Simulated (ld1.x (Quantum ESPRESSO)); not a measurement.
Logarithmic derivatives: Fm, PAW

| Property | Result |
| --- | --- |
| Element | Fm |
| Generator | ld1.x (Quantum ESPRESSO) 7.5 |
| Type | PAW |
| Functional | LDA (PZ) |
| Relativity | fully relativistic |
| Frozen core | [Xe] 4f14 5d10 |
| Valence charge | 22 |
| Reference configuration | 5f12 6s2 6p6 6d0 7s1 7p0 (charge +1) |
| Partial waves | 6s (bound): rcut 1.75, rcutus 2.00 bohr; 7s (bound): rcut 1.75, rcutus 2.00 bohr; 6p (bound): rcut 2.65, rcutus 3.00 bohr; 7p (bound, empty): rcut 2.65, rcutus 3.00 bohr; 6d (bound, empty): rcut 2.05, rcutus 2.50 bohr; 6d channel at 4 Ry: rcut 2.05, rcutus 2.50 bohr; 5f (bound): rcut 1.50, rcutus 1.60 bohr; 5f channel at -0.25 Ry: rcut 1.50, rcutus 1.60 bohr |
| Local potential | all-electron potential smoothed inside 1.45 bohr (lloc = -1) |
| Core correction | a·sin(br)/r model core, default radius (ld1.x builds one for every PAW set, though the input has nlcc=.false.) |
| Augmentation charge | BESSEL, radius 1.65 bohr |

Open shells are filled in proportion to 2j + 1 (rel_dist='average').

The phase is arctan(r·u′/u) with u = r·R(r), unwrapped; energies in Ry, scanned from -7 to 5 Ry. A pole is an energy at which the radial function vanishes at the test radius. The pseudo phase is shifted by a multiple of π to meet the all-electron one at the reference energy, and phase errors are pseudo minus all-electron; the curves can meet again beyond the range given. Levels narrower than the energy grid can be missing from the lists of poles.

```
channel  radius (bohr)  reference energy (Ry)  poles, all-electron       poles, pseudo  unbroken range about the reference energy with phases within 0.05 rad  phase error 1 Ry above the reference energy (rad)
      s           3.24                  -0.73          -4.90, 0.79         -4.90, 0.79                                                              below 3.3                                             +0.000
   p1/2           3.24                  -0.46          -3.17, 1.72   -3.17, 1.24, 3.21                                                              below 1.1                                             -0.028
   p3/2           3.24                  -0.37          -2.01, 2.65  -2.00, -1.04, 0.48                                                           -0.7 to -0.2                                             -0.840
   d3/2           3.24                  -0.51           0.08, 4.67          0.08, 4.66                                                              below 1.9                                             -0.002
   d5/2           3.24                  -0.47           0.22, 4.92          0.21, 4.90                                                        the whole range                                             -0.002
   f5/2           3.24                  -0.95          -0.93, 2.71         -0.93, 2.71                                                        the whole range                                             +0.000
   f7/2           3.24                  -0.81          -0.78, 2.77         -0.78, 2.77                                                        the whole range                                             +0.000
```

The ghost test of this file was not conclusive.

Phases in the f7/2 channel:

| E (Ry) | all-electron | pseudo |
| --- | --- | --- |
| -7.00 | 1.455 | 1.455 |
| -6.74 | 1.453 | 1.453 |
| -6.48 | 1.451 | 1.451 |
| -6.22 | 1.448 | 1.448 |
| -5.96 | 1.446 | 1.446 |
| -5.70 | 1.443 | 1.443 |
| -5.44 | 1.440 | 1.440 |
| -5.18 | 1.437 | 1.437 |
| -4.92 | 1.433 | 1.433 |
| -4.66 | 1.430 | 1.430 |
| -4.40 | 1.426 | 1.426 |
| -4.14 | 1.421 | 1.421 |
| -3.88 | 1.417 | 1.417 |
| -3.62 | 1.411 | 1.411 |
| -3.36 | 1.405 | 1.405 |
| -3.10 | 1.399 | 1.399 |
| -2.84 | 1.392 | 1.392 |
| -2.58 | 1.383 | 1.383 |
| -2.32 | 1.373 | 1.373 |
| -2.06 | 1.362 | 1.362 |
| -1.80 | 1.347 | 1.347 |
| -1.54 | 1.329 | 1.329 |
| -1.28 | 1.301 | 1.301 |
| -1.02 | 1.237 | 1.237 |
| -0.76 | -1.649 | -1.649 |
| -0.50 | -1.842 | -1.842 |
| -0.24 | -1.907 | -1.907 |
| 0.02 | -1.982 | -1.982 |
| 0.28 | -2.096 | -2.096 |
| 0.54 | -2.303 | -2.303 |
| 0.80 | -2.753 | -2.753 |
| 1.06 | -3.544 | -3.544 |
| 1.32 | -4.114 | -4.114 |
| 1.58 | -4.375 | -4.375 |
| 1.84 | -4.509 | -4.509 |
| 2.10 | -4.591 | -4.591 |
| 2.36 | -4.647 | -4.647 |
| 2.62 | -4.691 | -4.690 |
| 2.88 | -4.727 | -4.727 |
| 3.14 | -4.760 | -4.760 |
| 3.40 | -4.793 | -4.793 |
| 3.66 | -4.828 | -4.828 |
| 3.92 | -4.870 | -4.870 |
| 4.18 | -4.925 | -4.924 |
| 4.44 | -5.008 | -5.006 |
| 4.70 | -5.157 | -5.153 |
| 4.96 | -5.503 | -5.489 |

The calculation behind this took 4.9 s (wall time) on one thread (processor not recorded).
